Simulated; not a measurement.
Two structures of C3H16BNSi2, closed shell, reached by relaxing down either side of one saddle point (PBE0-D4/def2-TZVP). Energies are electronic, without zero-point energy. Program: an electronic-structure code. Basis: def2-TZVPP and def2-QZVPP. Cores are frozen in the correlated methods. Extrapolation: Hartree–Fock as exp(−7.88 √X), correlation as X^−2.97. First:

B1  (-0.201, -0.797, 0.007)
C2  (0.732, -1.778, 0.884)
C3  (-0.340, -1.304, -1.521)
C4  (-1.618, -0.435, 0.688)
H5  (1.675, 0.362, -0.181)
N6  (0.723, 0.704, -0.058)
Si7  (0.290, 1.695, -1.486)
Si8  (0.625, 1.630, 1.470)
H9  (0.904, -1.449, 1.915)
H10  (0.253, -2.761, 0.956)
H11  (1.716, -1.958, 0.428)
H12  (0.620, -1.463, -2.028)
H13  (-0.959, -0.677, -2.174)
H14  (-0.837, -2.281, -1.502)
H15  (-2.207, 0.309, 0.138)
H16  (-2.225, -1.347, 0.706)
H17  (-1.562, -0.103, 1.732)
H18  (0.944, 1.124, -2.682)
H19  (-1.179, 1.755, -1.596)
H20  (0.819, 3.065, -1.247)
H21  (1.819, 2.512, 1.530)
H22  (-0.598, 2.458, 1.377)
H23  (0.607, 0.736, 2.643)
(Å)

Second:

```xyz
23
angstrom
B -0.9090 -0.0247 -0.2581
C 1.7457 -2.1558 0.8057
C -1.0522 -0.8219 -1.6130
C -1.7958 -0.4586 0.9735
H 1.7578 -1.0778 0.6492
N -0.0476 1.1219 -0.1716
Si 0.8774 1.6025 -1.5757
Si 0.0416 2.0108 1.3318
H 1.9837 -2.3742 1.8463
H 0.7560 -2.5469 0.5711
H 2.4837 -2.6253 0.1559
H -0.1919 -0.7690 -2.2858
H -1.9071 -0.4153 -2.1696
H -1.2757 -1.8772 -1.4399
H -2.7830 0.0126 0.8772
H -1.9728 -1.5366 0.9849
H -1.4115 -0.1731 1.9566
H 1.8682 0.5591 -1.9493
H -0.0081 1.8519 -2.7419
H 1.6068 2.8535 -1.2514
H 0.9225 3.1878 1.1294
H -1.3012 2.4837 1.7559
H 0.6124 1.1726 2.4188
```

Q: Which bonds change from the first to the second?

A: C₃H₉B ([CH3][B]([CH3])[CH3]) + Si₂NH₇ ([SiH3][NH][SiH3]) → C₂H₁₂BNSi₂ ([CH3][B]([CH3])[N]([SiH3])[SiH3]) + CH₄; bonds formed: C2–H5; dative contacts that become bonds: B1–N6; bonds broken: B1–C2, H5–N6.

Q: Give the saddle point's structure and its height above each. (To be estimated.)

A: The calculation gives: 126.7 kJ/mol above the first and 220.3 kJ/mol above the second (CCSD(T) at an estimated basis limit (MP2 extrapolated from triple and quadruple zeta, plus CCSD(T) − MP2 in triple zeta)).
```
atom    x (Å)    y (Å)    z (Å)
  B1  -0.3932  -0.6076  -0.0277
  C2   0.9982  -1.6349   0.5181
  C3  -0.7854  -1.0728  -1.4998
  C4  -1.5300  -0.7085   1.0834
  H5   0.9371  -0.2654   0.3068
  N6   0.3825   0.8729  -0.0129
 Si7   0.9891   1.4997  -1.5243
 Si8   0.1572   1.9066   1.3747
  H9   1.3529  -1.5449   1.5487
 H10   0.3856  -2.5344   0.4674
 H11   1.8458  -1.7847  -0.1566
 H12   0.0377  -1.0762  -2.2215
 H13  -1.5738  -0.4317  -1.9074
 H14  -1.1873  -2.0906  -1.4792
 H15  -2.3653  -0.0443   0.8388
 H16  -1.9357  -1.7244   1.1170
 H17  -1.2084  -0.4665   2.1015
 H18   1.9459   0.5302  -2.1196
 H19  -0.0962   1.7658  -2.5014
 H20   1.7059   2.7711  -1.2501
 H21   1.0044   3.1140   1.2021
 H22  -1.2549   2.3345   1.5368
 H23   0.5880   1.1922   2.6051
```

T1 diagnostic: at most 0.011.

The step is the kind of exchange with an N–H group that builds nitride films in atomic layer and chemical vapour deposition. Here a small cluster stands in for the surface site.

Labels in which every atom is bracketed show which atoms are joined, not bond orders.

For scale, one of the runs: CCSD(T)/def2-TZVPP, 463 basis functions, launched by `dft run in.yaml --threads 4 --pin off --events-out ev --progress --plain --max-ram 66560MiB --backend cuda --devices 0, --max-vram 37GiB`. Hardware: 4 CPU threads of an AMD EPYC 7R13 and a share of one NVIDIA H100, shared host. Wall time 29 s; peak host memory 1.2 GiB.
